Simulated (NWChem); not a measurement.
|  | SMILES | formula | geometry optimised at |
|---|---|---|---|
| A | C[O][Be][F] | CH3BeFO | PBE-D3(BJ)/def2-SVP |
| B | C=[CH][SnH2][Cl] | C2H5ClSn | PBE-D3(BJ)/def2-SVP |
| C | [I][Be][GeH3] | BeGeH3I | PBE0/def2-SVP |
| D | C[S][Mg][SiH3] | CH6MgSSi | PBE0/def2-SVP |

Question: Rank by dipole moment, lowest first, as NWChem gives it at LRC-wPBEh/def2-SVP; def2 core potentials past Kr. Flexible species stand in one conformer each, which need not be the lowest.

Answer: C (0.20 D), D (1.36 D), A (2.41 D), B (2.81 D)
